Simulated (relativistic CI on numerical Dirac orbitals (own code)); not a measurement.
## U II: what numerical and physical settings do to a radial Dirac CI calculation

Reference input:

```
atom U  Z=92  charge=1  electrons=91
nucleus A=238  rms_radius_fm=5.8571
hamiltonian dirac-coulomb  breit=on  qed=on  c_scale=1
orbitals kli  potential=per-configuration
slater_scale 1
correlation none
mixing on
grid step=0.0125 r_max=161.8
scf mixing=0.4 start=green max_iterations=150 tolerance=2e-08 node_fill=0.05
configurations
  [Rn] 5f3 7s2
end
```

Computed lowest total energy -27988.09555 Ha, first excitation 4013.1 cm⁻¹, 22 SCF steps. Runs with settings changed; * marks those that are bad on purpose:

```tsv
Changed	Outcome	Lowest level	ΔE (Ha)	First excitation (cm⁻¹)	SCF steps	Message
start potential previous	converged	5f³ ⁴I°9/2	-2.19e-08	4013.1	17	
node fill of the KLI weights 0, Slater scale 0.5, Breit term off	converged	5f³ ⁴I°9/2	-37.5	4528.9	21	
node fill of the KLI weights 5 *	converged	5f³ ⁴I°9/2	1.1	7601.2	16
```

With so few configurations and no correlation, terms lie too far apart (by 10 to 50 % near neutrality), their order can be wrong, and levels of other configurations are missing.
